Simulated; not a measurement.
C₁₀H₉NS, SMILES C=Cc1cc(N)cc2sccc12.

The structure was generated by enumeration, and PubChem lists no compound with its InChIKey, so it may never have been made. One conformer was computed; it need not be the lowest.

Two levels are set side by side: PBE-D3(BJ)/def2-SVP and B3LYP-D3(BJ)/def2-SVP. Each state was relaxed at each level; gas phase, no zero-point terms. Differences are taken from unrounded values.

```csv
quantity,B3LYP-D3(BJ),PBE-D3(BJ),PBE-D3(BJ) minus B3LYP-D3(BJ)
"ionisation energy, vertical (eV)",7.00,6.84,-0.16
"ionisation energy, adiabatic (eV)",6.76,6.66,-0.10
"ionisation energy, four-point λ (meV)",392,298,-94
"T1 energy, vertical (eV)",2.82,2.56,-0.26
"T1 energy, adiabatic (eV)",2.33,2.21,-0.12
"T1 energy, four-point λ (meV)",928,652,-276
```

With PBE, the relaxation energies of both the cation and the triplet are smaller than with B3LYP. These energies alone don't show how the charge or spin is spread over the molecule. Differences between two approximate levels are no errors against the true value.
